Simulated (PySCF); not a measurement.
Order these species by their calculated properties.

Species are written as SMILES; each is one conformer at its optimised geometry, gas phase, non-relativistic unless stated. Electronic properties by PySCF.

Dipoles, sizes and rotational constants follow the conformer. The torsions of the flexible species, by atom-mapped SMILES:
- `[F:1][C:2]([F:3])=[C:4]([F:5])[C@@:6]1([F:7])[C@@H:8]2[CH2:9][C@H:10]12`: C2–C4–C6–F7 -1°
- `[H]/[N:9]=[CH:8]\[C:5](=[C:4]=[CH:3][C:2]#[N:1])[C:6]#[N:7]`: C4–C5–C8–N9 -178°
- `[CH2:1]=[CH:2][C:3]([CH3:4])([CH3:5])[CH3:6]`: C1–C2–C3–C4 121°
- `[CH2:1]=[C:2]=[C:3]=[C:4]([CH2:5][F:6])[C:7]([F:8])([F:9])[F:10]`: C3–C4–C5–F6 0°, C3–C4–C7–F8 -121°
- `[CH3:1][N:2]([CH3:3])[Si:4]([SiH3:5])[O:6][SiH3:7]`: C1–N2–Si4–Si5 -136°
- `[N:1]#[C:2][Si:3]([NH2:4])[OH:5]`: H–N4–Si3–C2 174°, H–N4–Si3–C2 -46°, H–O5–Si3–C2 -76°
- `[CH2:1]=[C:2]([CH3:3])[CH2:4][CH2:5][CH3:6]`: C1–C2–C4–C5 -110°, C2–C4–C5–C6 62°

(1) Rank by electronic spatial extent ⟨r²⟩ about the centre of nuclear charge, highest first (PBE0/def2-SVPD at GFN2-xTB geometries).
A. `C=CC(C)(C)C`
B. `C=C=C=C(CF)C(F)(F)F`
C. `FC(F)=C(F)[C@@]1(F)[C@@H]2C[C@@H]21`
D. `[H]/N=C\C(=C=CC#N)C#N`

(2) By how much do the two ends of that ranking differ?

(3) Rank by lowest triplet excitation (Tamm–Dancoff), lowest first (TDA PBE0/def2-SVPD at GFN2-xTB geometries).
A. `C=CC(C)(C)C`
B. `C(=C(/C=N\[H])C#N)=CC#N`
C. `FC(F)=C(F)[C@@]1(F)[C@@H]2C[C@@H]21`
D. `FC(F)(F)C(=C=C=C)CF`

(4) Rank by HOMO–LUMO gap, highest first (PBE0/def2-SVPD at GFN2-xTB geometries).
A. `C=CC(C)(C)C`
B. `FC(F)=C(F)[C@@]1(F)[C@@H]2C[C@@H]21`
C. `C=C=C=C(CF)C(F)(F)F`
D. `[H]/N=C\C(=C=CC#N)C#N`

(5) Rank by static isotropic polarisability, lowest first (PBE0/def2-SVPD at GFN2-xTB geometries).
A. `[H]/N=C\C(=C=CC#N)C#N`
B. `C=C=C=C(CF)C(F)(F)F`
C. `FC(F)=C(F)[C@@]1(F)[C@@H]2C[C@@H]21`
D. `C=CC(C)(C)C`

(6) Rank by dipole moment, highest first (PBE0/def2-SVPD at GFN2-xTB geometries).
A. `CC(C=C)(C)C`
B. `C=C=C=C(CF)C(F)(F)F`
C. `[H]/N=C\C(=C=CC#N)C#N`
D. `FC(F)=C(F)[C@@]1(F)[C@@H]2C[C@@H]21`

(7) By how much do the two ends of that ranking differ?

(8) Rank by smallest rotational constant, lowest first (GFN2-xTB).
A. `C=C(CCC)C`
B. `N#C[Si](N)O` [radical]
C. `CN(C)[Si]([SiH3])O[SiH3]` [radical]
D. `C=CC(C)(C)C`
E. `C1=CC(C(C1=O)F)=O`

## Answers

(1) B (1587 bohr²), D (1462 bohr²), C (1417 bohr²), A (647 bohr²).

(2) By 940 bohr², between `C=C=C=C(CF)C(F)(F)F` and `C=CC(C)(C)C`.

(3) D (2.67 eV), B (3.49 eV), C (4.33 eV), A (4.54 eV).

(4) A (7.90 eV), B (7.43 eV), D (5.62 eV), C (5.32 eV).

(5) C (70.0 au), D (74.0 au), B (86.8 au), A (93.4 au).

(6) C (3.39 D), D (2.56 D), B (1.63 D), A (0.37 D).

(7) By 3.02 D, between `[H]/N=C\C(=C=CC#N)C#N` and `C=CC(C)(C)C`.

(8) C (0.702 GHz), E (1.362 GHz), A (2.112 GHz), B (2.168 GHz), D (2.661 GHz).

Time and hardware: 8 timed runs behind this (inputs of 8 to 19 atoms) took 19 s to 2 min of wall time each (median 40 s), on one thread of various Arm Neoverse processors (where recorded). Some hosts were shared with other jobs.
